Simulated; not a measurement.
Program: an electronic-structure code. Geometries: PBE0-D4/def2-TZVP. ΔE: electronic, gas phase. CBS: MP2 limit from def2 TZ/QZ plus the TZ coupled-cluster correction, frozen cores. Functionals use def2-TZVPP. For As outer-core shells are correlated without core-valence functions, which leaves a few kJ/mol of doubt a bond. Scalar relativity is left out up to krypton. One conformer a species, not always the lowest.

Consider the redistribution: `[SiH3][SiH]1C=CS1` + `[SiH3]C[AsH2]` → `C1=CS[SiH2]1` + `[SiH3]C[AsH][SiH3]`.

| level | ΔE (kcal/mol) |
| --- | --- |
| ωB97M-V | -5.2 |
| CCSD(T)/def2-TZVPP | -4.6 |

(1) What does CCSD(T)/CBS give? (Best estimate.)

Largest T1 diagnostic among the species: 0.014.

Answers

(1) The calculation gave: -4.9 kcal/mol. The listed levels differ from it by -0.3, 0.3 kcal/mol.

CCSD(T)/CBS has its own doubt, a few kJ/mol and more with outer-core shells, so smaller differences from it don't rank the levels.

Wall times of runs on species here: PBE0-D4/def2-TZVP vibrational analysis (2 runs), 98 s to 3.5 min each. They ran on 2 threads of Arm Neoverse V1 or Arm Neoverse V2. Shared hosts; development build.
